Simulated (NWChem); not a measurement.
System: C2H5FOSi; SMILES O=C[C@H](F)[SiH3]

NWChem input:

```
start job
memory heap 200 mb stack 900 mb global 1100 mb
geometry units angstroms noautoz
  O      0.807620     1.986511     0.090859
  C     -0.204212     1.368351     0.281342
  C     -0.508155     0.041088    -0.357793
  F     -1.734753    -0.413122     0.081058
  Si     0.835339    -1.280719     0.023188
  H     -1.015702     1.723605     0.970158
  H     -0.547675     0.191732    -1.453897
  H      0.365732    -2.573148    -0.551251
  H      0.979771    -1.400628     1.502144
  H      2.121897    -0.864693    -0.600134
end
basis spherical
  * library 6-31g*
end
dft
  xc hcth407
  iterations 150
  mulliken
end
task dft energy
```

Coordinates come from a PBE0/def2-SVP optimisation.

### Question
Give the results of this calculation. (HCTH/407/6-31G* (spherical d).) Quantities: energy (Ha); highest occupied level (eV); orbital gap (eV); dipole (D).

### Answer
```json
{
 "energy (Ha)": "-543.70",
 "highest occupied level (eV)": "-6.12",
 "orbital gap (eV)": "4.02",
 "dipole (D)": "1.22"
}
```
